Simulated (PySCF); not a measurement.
C3H10Si3, SMILES C[SiH2][SiH2]C#C[SiH3]. Atoms are numbered in the order given.

```xyz
16

C     -2.2058    -1.6704    -0.5080
Si    -2.4433    -0.1448     0.5882
Si    -0.9240     1.5332    -0.0697
C      0.7408     0.7447    -0.1129
C      1.8203     0.1380    -0.1262
Si     3.4298    -0.7463    -0.1480
H     -2.4410    -1.4342    -1.5650
H     -2.8633    -2.5007    -0.1810
H     -1.1528    -2.0129    -0.4565
H     -3.8512     0.3867     0.4878
H     -2.1744    -0.4769     2.0336
H     -1.2453     2.0516    -1.4474
H     -0.8984     2.6988     0.8825
H      4.0912    -0.6241     1.1957
H      4.3243    -0.1516    -1.1987
H      3.2033    -2.1998    -0.4572
```
Charge 0, spin multiplicity 1.

Geometry: PBE-D3(BJ)/def2-SVP. The structure was generated by enumeration, and PubChem lists no compound with its InChIKey, so it may never have been made. The values are those of a single conformer.

Calculation: PBE-D3(BJ)/def2-SVP (PySCF).

Frequencies are harmonic and unscaled.

A small imaginary wavenumber (i) marks a very flat motion, where grid noise or a shallow saddle decides the sign.

Computed normal modes with their intensities:
```tsv
mode	ν (cm⁻¹)	IR (km/mol)	moving atoms (share of kinetic energy)
1	17i	0.0	H 98 %
2	31	0.1	C 47 %, Si 28 %, H 25 %
3	51	0.1	Si 52 %, H 32 %, C 16 %
4	111	2.2	C 66 %, H 20 %, Si 13 %
5	125	1.9	C 58 %, H 27 %, Si 15 %
6	153	0.8	H 80 %, Si 10 %, C 10 %
7	182	2.7	H 39 %, C 31 %, Si 29 %
8	305	0.4	C 71 %, H 28 %
9	338	5.2	C 67 %, H 29 %
10	373	3.5	Si 63 %, H 29 %, C 8 %
11	409	13.9	H 46 %, Si 35 %, C 19 %
12	433	2.6	Si 82 %, H 17 %
13	471	2.9	H 78 %, Si 18 %
14	599	7.8	H 88 %
15	648	2.7	H 81 %, C 13 %
16	653	41.8	H 75 %, C 15 %, Si 10 %
17	654	36.8	H 74 %, C 17 %, Si 9 %
18	681	12.1	C 38 %, H 37 %, Si 25 %
19	716	77.0	H 77 %, Si 12 %, C 11 %
20	743	331.6	H 82 %, Si 13 %
21	802	152.4	C 70 %, Si 24 %
22	847	124.7	H 75 %, C 13 %, Si 12 %
23	858	26.4	H 79 %, C 17 %
24	884	303.2	H 94 %
25	896	143.6	H 94 %
26	904	16.4	H 94 %
27	905	37.6	H 97 %
28	906	35.0	H 97 %
29	1213	9.1	H 80 %, C 20 %
30	1383	5.3	H 96 %
31	1386	2.3	H 96 %
32	2139	54.9	H 51 %, C 47 %
33	2142	31.6	H 61 %, C 38 %
34	2147	22.8	H 91 %
35	2153	160.9	H 93 %
36	2159	111.8	H 96 %
37	2172	59.6	H 95 %
38	2176	86.7	H 96 %
39	2178	83.1	H 96 %
40	2979	2.7	H 97 %
41	3084	1.0	H 91 %, C 9 %
42	3084	1.1	H 91 %, C 9 %
```
